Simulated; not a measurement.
Question: The roentgenium ion Rg2+ is in [Rn] 5f14 6d8 7s1. Calculated with a radial shooting solver on a logarithmic mesh with Libxc functionals: scalar-relativistic Kohn-Sham, BLYP, spin-polarised, spherical densities, finite nucleus; Fermi nuclear charge, rms radius of each element as measured or else 0.836 A^(1/3) + 0.57 fm. Open shells are filled with parallel spins first. One electron is removed from 5f, 6p, 7s, 6d in turn, with full relaxation. Which removal costs least, and what does each cost?

Answer: 6d 31.840 eV; 7s 31.875 eV; 6p 84.769 eV; 5f 95.405 eV. The 6d electron leaves first.

Cost: 5 timed runs behind this took 0.28 to 0.3 s of wall time each (median 0.3 s), on one thread (processor not recorded).
